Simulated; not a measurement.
`OC1(O)BC1` and `[CH3][AlH][C]1(O)BC1` differ in one atom or group.

PBE0-D4/def2-TZVP geometries, multiplicity 1. Each molecule was computed in one conformer, which needn't be the lowest.

```
                                        property  `OC1(O)BC1`
  size of the dipole moment (PBE/def2-TZVPP) / D         0.41
           LUMO energy (ωB97M-V/def2-TZVPP) / eV         0.41
              LUMO energy (PBE0/def2-TZVPP) / eV        -1.60
               LUMO energy (PBE/def2-TZVPP) / eV        -2.63
             LUMO energy (B3LYP/def2-TZVPP) / eV        -1.84
size of the dipole moment (B3LYP/def2-TZVPP) / D         0.26
```

Question: What does the change do to each property? (Estimate.)

Answer: The calculation gave: 
```json
{"property": "size of the dipole moment (PBE/def2-TZVPP) / D", "`[CH3][AlH][C]1(O)BC1`": "1.69", "shift": "1.28"}
{"property": "LUMO energy (ωB97M-V/def2-TZVPP) / eV", "`[CH3][AlH][C]1(O)BC1`": "0.51", "shift": "0.10"}
{"property": "LUMO energy (PBE0/def2-TZVPP) / eV", "`[CH3][AlH][C]1(O)BC1`": "-1.39", "shift": "0.21"}
{"property": "LUMO energy (PBE/def2-TZVPP) / eV", "`[CH3][AlH][C]1(O)BC1`": "-2.32", "shift": "0.31"}
{"property": "LUMO energy (B3LYP/def2-TZVPP) / eV", "`[CH3][AlH][C]1(O)BC1`": "-1.59", "shift": "0.25"}
{"property": "size of the dipole moment (B3LYP/def2-TZVPP) / D", "`[CH3][AlH][C]1(O)BC1`": "1.70", "shift": "1.44"}
```

With PBE0 the HOMO rises by 0.13 eV and the LUMO rises by 0.21 eV, so the gap widens by about 0.08 eV. PBE moves the HOMO by 0.00 eV and ωB97M-V by 0.23 eV. Dipoles are sizes alone; their direction can turn.

B3LYP here is the variant with VWN-RPA as its local correlation; programs differ in this.

Positive LUMOs are unbound, so they and the gaps depend on the basis.

Wall times of runs on species here (10 to 14 atoms): PBE0-D4/def2-TZVPP single point (2 runs), 3 to 3.2 s each on 2 to 4 threads; B97M-V/def2-TZVPP single point, 12 s on 2 threads; wB97M-V/def2-TZVPP single point (2 runs), 13 to 15 s each on 2 to 4 threads; PBE0-D4/def2-TZVP vibrational analysis, 2.6 min on 2 threads; PBE0-D4/def2-TZVP relaxation (2 runs), 44 s to 4.6 min each on 2 to 4 threads. They ran on Arm Neoverse V2 or Intel Xeon Platinum 8488C. The hosts were shared with other jobs. The program was a development build.
